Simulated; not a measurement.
Born–Oppenheimer molecular dynamics of C$_{5}$H$_{11}$B (17 atoms, charge 0, multiplicity 1). It starts from a relaxed structure.

The calculation used RKS PBE0-D4/STO-3G.

```
ensemble        : NVT, Langevin thermostat
time step       : 1 fs
steps asked     : 600
set temperature : 1000 K
friction        : 0.005 /fs
seed            : 395949
```

Frames 10 fs apart, positions in Å, forces in eV/Å.

Velocities at 310 fs (Å/ps):

```
B 1.75 6.01 -0.88
C -2.88 -2.32 -4.38
C 12.09 -3.52 5.13
C -4.96 -11.67 -9.54
C -1.10 2.69 -2.42
C -5.36 -3.61 3.85
H -16.39 31.82 -32.83
H 0.69 -8.19 -21.50
H 9.56 38.39 33.52
H -13.15 0.95 -6.91
H 7.96 -5.66 0.90
H 10.90 -17.17 21.90
H 38.02 -32.84 18.39
H 61.48 13.70 -22.45
H 9.94 8.01 -2.69
H -22.11 -13.61 -9.13
H 7.28 -15.33 24.85
```

```xyz
17
Properties=species:S:1:pos:R:3:forces:R:3 time_fs=310 energy_less_start_eV=1.406 T=543
B -0.541 0.162 -2.619 2.22 3.30 2.42
C -0.917 1.576 -1.934 0.24 0.19 0.43
C -1.520 0.753 -0.801 -2.77 0.33 -1.92
C -0.979 0.124 0.226 0.84 -2.46 3.15
C 0.436 0.174 0.842 0.69 -0.63 1.18
C -1.825 -0.879 1.085 -2.57 -0.16 0.15
H -1.085 -0.107 -3.520 -2.21 -1.46 -2.32
H 0.451 -0.405 -2.344 -0.29 0.07 0.31
H -0.126 2.173 -1.443 0.26 -0.11 -0.79
H -1.684 2.275 -2.407 1.08 -1.29 0.51
H -2.613 0.569 -0.901 0.57 -0.06 -0.18
H 1.194 0.689 0.229 -0.44 0.71 0.43
H 0.433 0.453 1.972 -0.23 0.47 -2.43
H 0.864 -0.840 0.929 -0.48 -0.30 -0.44
H -3.013 -0.954 0.886 3.50 0.57 0.26
H -1.431 -1.916 1.095 0.06 0.27 -0.98
H -1.661 -0.629 2.141 -0.48 0.56 0.22
17
Properties=species:S:1:pos:R:3:forces:R:3 time_fs=320 energy_less_start_eV=1.246 T=657
B -0.522 0.286 -2.690 2.42 0.21 2.63
C -0.891 1.555 -1.907 -0.22 1.97 -0.43
C -1.478 0.700 -0.805 -0.86 -2.35 2.32
C -0.946 -0.020 0.282 -0.29 3.37 -1.82
C 0.499 0.124 0.790 -1.45 1.87 1.24
C -1.839 -0.896 1.141 -3.24 0.71 -1.67
H -1.206 -0.026 -3.461 -2.36 -1.44 -2.64
H 0.397 -0.394 -2.404 0.00 0.39 -0.16
H -0.057 2.230 -1.583 -0.83 -0.40 -0.19
H -1.782 2.089 -2.400 1.88 -0.32 0.95
H -2.577 0.556 -0.958 0.79 -0.12 0.21
H 0.989 1.023 0.375 0.18 -0.76 -0.64
H 0.474 0.377 1.903 0.01 -1.09 -1.31
H 0.966 -0.822 0.574 1.26 -0.47 0.16
H -2.970 -0.661 0.799 3.01 -0.90 1.29
H -1.588 -1.911 0.759 -0.40 -0.13 1.19
H -1.728 -0.724 2.249 0.10 -0.55 -1.14
17
Properties=species:S:1:pos:R:3:forces:R:3 time_fs=330 energy_less_start_eV=1.268 T=638
B -0.509 0.381 -2.752 2.56 -0.22 2.47
C -0.853 1.583 -1.859 0.07 1.72 -0.46
C -1.458 0.577 -0.757 -0.39 2.86 -2.96
C -0.927 -0.017 0.295 0.43 -2.46 1.51
C 0.539 0.117 0.701 -0.02 -0.44 1.11
C -1.889 -0.906 1.151 -1.29 0.17 2.11
H -1.287 -0.154 -3.322 -1.65 -1.13 -1.69
H 0.558 -0.123 -2.528 -0.67 0.28 -0.69
H 0.075 2.256 -1.669 -1.89 -1.44 0.67
H -1.681 2.240 -2.303 1.04 -1.00 1.17
H -2.521 0.431 -0.978 -0.05 -0.13 0.17
H 0.862 1.060 0.258 0.32 0.72 0.89
H 0.600 -0.001 1.842 0.29 0.83 -1.86
H 1.262 -0.593 0.255 -0.77 -0.53 0.08
H -2.959 -0.452 1.083 2.05 -1.15 0.09
H -1.941 -2.014 0.933 0.20 1.19 -0.74
H -1.612 -0.942 2.273 -0.23 0.72 -1.88
17
Properties=species:S:1:pos:R:3:forces:R:3 time_fs=340 energy_less_start_eV=1.719 T=478
B -0.466 0.373 -2.753 1.48 1.41 -0.43
C -0.851 1.580 -1.804 1.67 0.56 3.24
C -1.452 0.592 -0.797 -0.31 -2.72 2.30
C -0.927 -0.086 0.314 -0.94 3.02 -2.55
C 0.586 0.146 0.606 -0.04 -1.69 2.68
C -1.948 -0.897 1.189 1.97 0.44 1.15
H -1.250 -0.171 -3.413 -0.53 -0.19 0.03
H 0.709 0.082 -2.964 -1.47 0.10 0.90
H 0.014 1.974 -1.110 -1.37 -0.12 -2.57
H -1.629 2.394 -1.921 0.95 -1.01 -0.73
H -2.502 0.330 -0.919 -0.46 0.29 -0.52
H 0.928 1.178 0.496 -0.24 0.24 -1.12
H 0.933 -0.035 1.687 -1.10 -0.47 -1.56
H 1.115 -0.581 -0.041 0.46 0.68 0.17
H -2.943 -0.387 1.357 1.16 -0.28 -0.58
H -2.133 -1.893 0.667 0.37 0.91 1.40
H -1.392 -0.896 2.215 -1.59 -1.17 -1.81
17
Properties=species:S:1:pos:R:3:forces:R:3 time_fs=350 energy_less_start_eV=1.554 T=641
B -0.468 0.458 -2.763 1.50 -1.75 -0.51
C -0.806 1.505 -1.653 2.37 2.09 -1.40
C -1.525 0.513 -0.761 -0.23 3.01 -2.71
C -0.951 -0.061 0.250 1.93 -2.02 3.09
C 0.574 0.127 0.528 -0.87 -1.45 -0.87
C -1.881 -0.826 1.183 -0.41 -4.31 1.59
H -1.342 -0.143 -3.352 0.73 0.88 0.38
H 0.706 0.042 -2.928 -2.02 0.73 0.28
H 0.157 2.055 -1.236 -2.56 -1.49 -0.64
H -1.498 2.281 -2.053 0.10 -0.41 0.58
H -2.558 0.468 -1.065 -0.84 -0.59 0.51
H 0.765 1.173 0.280 0.48 0.43 1.27
H 0.826 -0.288 1.545 0.09 1.07 -1.02
H 1.179 -0.389 -0.270 -0.62 -0.16 0.95
H -2.760 -0.195 1.390 0.23 -0.09 0.61
H -2.323 -1.754 0.665 0.62 1.55 0.13
H -1.471 -1.388 2.155 -0.52 2.50 -2.24
17
Properties=species:S:1:pos:R:3:forces:R:3 time_fs=360 energy_less_start_eV=1.897 T=487
B -0.484 0.541 -2.739 0.27 -3.64 -2.47
C -0.752 1.473 -1.627 0.66 4.58 1.76
C -1.579 0.517 -0.787 3.10 -0.13 1.88
C -0.949 -0.077 0.267 -1.79 1.16 -3.47
C 0.500 0.088 0.414 3.32 -1.55 2.78
C -1.849 -0.841 1.139 0.31 -2.00 4.25
H -1.507 0.204 -3.371 1.96 0.49 0.52
H 0.597 -0.048 -2.882 -1.65 0.83 -0.03
H 0.140 2.022 -1.046 -2.53 -1.75 -1.52
H -1.469 2.238 -1.971 0.20 0.30 0.14
H -2.633 0.395 -0.879 -1.26 0.14 -0.64
H 0.787 1.124 0.584 0.14 0.72 -1.18
H 0.832 -0.284 1.420 -0.44 -0.62 -0.80
H 1.154 -0.461 -0.341 -1.03 1.19 0.71
H -2.509 -0.124 1.682 -0.04 -0.40 -0.39
H -2.498 -1.504 0.487 0.85 0.16 1.45
H -1.221 -1.335 2.051 -2.08 0.52 -3.01
17
Properties=species:S:1:pos:R:3:forces:R:3 time_fs=370 energy_less_start_eV=1.774 T=596
B -0.501 0.510 -2.749 -0.88 1.24 -2.38
C -0.810 1.602 -1.638 2.77 -1.31 2.54
C -1.591 0.557 -0.803 2.24 0.71 -0.38
C -0.985 -0.099 0.194 -0.53 0.00 0.94
C 0.536 0.034 0.456 -1.17 -1.79 -3.32
C -1.836 -0.917 1.179 1.50 -3.51 1.24
H -1.285 0.539 -3.722 0.96 -0.39 1.73
H 0.447 -0.235 -2.938 -0.98 0.77 1.14
H 0.072 1.808 -0.868 -2.01 0.43 -2.75
H -1.435 2.493 -1.800 0.19 -0.17 -0.51
H -2.612 0.416 -0.961 -2.52 -0.20 -0.47
H 0.881 1.067 0.437 0.10 0.40 1.35
H 0.808 -0.664 1.262 0.59 0.73 -0.04
H 0.922 -0.306 -0.567 0.28 -0.20 1.85
H -2.358 -0.247 1.905 0.68 -0.46 -0.08
H -2.647 -1.624 0.773 1.32 1.48 -0.10
H -1.049 -1.669 1.704 -2.54 2.28 -0.76
17
Properties=species:S:1:pos:R:3:forces:R:3 time_fs=380 energy_less_start_eV=1.900 T=609
B -0.548 0.579 -2.801 0.55 0.02 1.49
C -0.855 1.652 -1.637 2.11 0.87 -1.67
C -1.637 0.582 -0.854 4.34 -0.58 3.49
C -1.026 -0.144 0.205 0.28 0.25 -1.97
C 0.532 -0.030 0.404 1.25 -0.04 -1.07
C -1.784 -1.073 1.204 -0.05 -0.85 0.70
H -1.061 0.488 -3.887 0.22 0.09 1.02
H 0.219 -0.229 -2.354 -0.30 0.25 -1.25
H 0.124 2.123 -1.172 -2.40 -1.67 -0.51
H -1.452 2.516 -1.998 -0.29 -0.55 0.52
H -2.628 0.461 -1.168 -2.42 -0.34 -0.06
H 0.777 0.925 0.886 0.01 0.67 -0.70
H 1.076 -0.703 1.073 -1.30 -1.02 0.67
H 1.188 -0.207 -0.537 -1.87 1.13 1.17
H -2.060 -0.419 2.104 -0.05 -0.88 -1.26
H -2.744 -1.440 0.659 1.77 0.32 1.54
H -1.123 -1.954 1.708 -1.86 2.31 -2.10
17
Properties=species:S:1:pos:R:3:forces:R:3 time_fs=390 energy_less_start_eV=1.662 T=686
B -0.515 0.651 -2.732 0.47 -3.13 -1.84
C -0.906 1.674 -1.768 -0.27 1.77 4.80
C -1.603 0.585 -0.776 0.85 0.43 -0.82
C -1.034 -0.206 0.156 0.56 1.17 -0.04
C 0.482 -0.069 0.392 -1.43 1.45 -1.83
C -1.735 -1.137 1.177 -1.82 -2.23 -0.12
H -1.031 0.463 -3.744 -0.62 0.29 -0.63
H 0.192 -0.239 -2.468 0.73 0.40 0.16
H -0.031 2.117 -1.141 -1.92 -0.29 -1.33
H -1.734 2.389 -2.039 1.32 -0.33 0.28
H -2.647 0.505 -0.941 -1.76 -0.07 -0.27
H 0.630 0.842 0.981 0.25 -0.21 0.73
H 0.627 -0.982 0.931 2.12 -0.65 0.34
H 1.000 0.174 -0.595 -0.31 -1.44 1.56
H -1.888 -0.636 2.204 0.85 -0.89 -1.53
H -2.817 -1.452 0.860 2.19 0.90 0.29
H -1.150 -2.174 1.248 -1.21 2.82 0.24
17
Properties=species:S:1:pos:R:3:forces:R:3 time_fs=400 energy_less_start_eV=1.730 T=672
B -0.471 0.558 -2.775 -1.37 3.80 1.64
C -1.008 1.684 -1.700 1.91 0.93 0.46
C -1.621 0.624 -0.777 -0.85 -0.11 0.04
C -1.054 -0.204 0.111 -0.95 -0.11 1.12
C 0.380 -0.097 0.407 4.43 -0.29 -2.24
C -1.749 -1.169 1.099 2.02 -2.23 0.44
H -1.181 0.507 -3.662 -0.67 -1.01 -1.00
H 0.568 0.098 -2.741 0.87 -0.84 0.30
H -0.228 2.297 -1.094 -1.05 -1.42 -1.28
H -1.764 2.469 -2.053 0.81 -1.74 0.27
H -2.685 0.520 -0.784 -1.38 0.09 -0.62
H 0.666 0.561 1.234 -0.29 0.77 -0.23
H 0.971 -0.987 0.615 -0.99 -1.32 0.82
H 0.938 0.116 -0.560 -0.80 1.23 1.39
H -1.380 -0.867 2.152 -1.52 -0.15 -1.52
H -2.871 -1.413 0.994 1.98 0.78 0.26
H -1.089 -2.143 0.961 -2.15 1.63 0.17
17
Properties=species:S:1:pos:R:3:forces:R:3 time_fs=410 energy_less_start_eV=1.344 T=778
B -0.507 0.625 -2.797 -0.60 0.45 1.14
C -1.002 1.648 -1.657 -0.83 0.35 -2.61
C -1.742 0.645 -0.782 1.06 -1.40 1.29
C -1.105 -0.171 0.115 1.98 0.46 -1.14
C 0.483 -0.165 0.402 -3.61 2.48 -0.78
C -1.707 -1.212 1.013 -3.04 -0.20 2.71
H -1.201 0.020 -3.518 -0.59 0.34 0.10
H 0.590 0.353 -2.901 1.40 -0.20 0.05
H -0.178 2.242 -1.158 -1.32 -0.51 -0.58
H -1.821 2.253 -2.198 1.56 -0.10 1.43
H -2.815 0.524 -1.009 0.25 0.00 0.36
H 0.520 0.356 1.367 0.57 -0.73 0.54
H 0.747 -1.232 0.439 1.01 0.56 -0.22
H 0.930 0.589 -0.290 0.51 -1.65 -0.01
H -1.348 -0.988 2.110 -0.35 -1.06 -2.36
H -2.847 -1.047 1.103 1.77 -0.51 -0.46
H -1.551 -2.307 0.708 0.20 1.73 0.53
17
Properties=species:S:1:pos:R:3:forces:R:3 time_fs=420 energy_less_start_eV=1.537 T=698
B -0.507 0.702 -2.781 -0.48 -1.65 -0.78
C -1.020 1.581 -1.710 -2.04 3.43 3.51
C -1.796 0.590 -0.741 0.05 1.45 -2.43
C -1.059 -0.154 0.072 -1.26 -1.12 2.24
C 0.384 -0.128 0.394 3.28 -3.34 -0.51
C -1.749 -1.204 0.965 -0.09 -1.71 0.55
H -1.298 -0.044 -3.191 0.14 -0.24 -0.94
H 0.619 0.622 -2.953 0.99 -0.25 -0.61
H -0.224 2.061 -1.104 -0.09 -0.31 -0.25
H -1.681 2.474 -1.953 0.37 -1.41 -0.24
H -2.909 0.434 -0.919 1.57 0.15 0.41
H 0.599 -0.243 1.474 -0.31 1.17 -0.21
H 0.854 -1.110 0.059 -1.21 0.32 0.19
H 1.112 0.468 -0.139 -0.33 1.88 0.11
H -1.160 -1.489 1.933 -1.52 1.33 -1.69
H -2.824 -0.902 1.114 1.12 -0.49 0.47
H -1.759 -2.189 0.417 -0.18 0.81 0.20
```

Of the whole run (600 fs, mean temperature of the second half 794 K): The mean temperature of the second half is 21 % below the set value. A run of 0.6 ps of so small a system gives no equilibrium averages. The orbitals stay closed-shell, which can raise the energy where a bond breaks towards radicals; this wasn't checked here. Limits of this set-up: minimal basis.

Time of the run: 15 min on 1 thread of Intel(R) Xeon(R) 6975P-C (Granite Rapids), with other jobs on the host, peak memory 0.12 GiB.
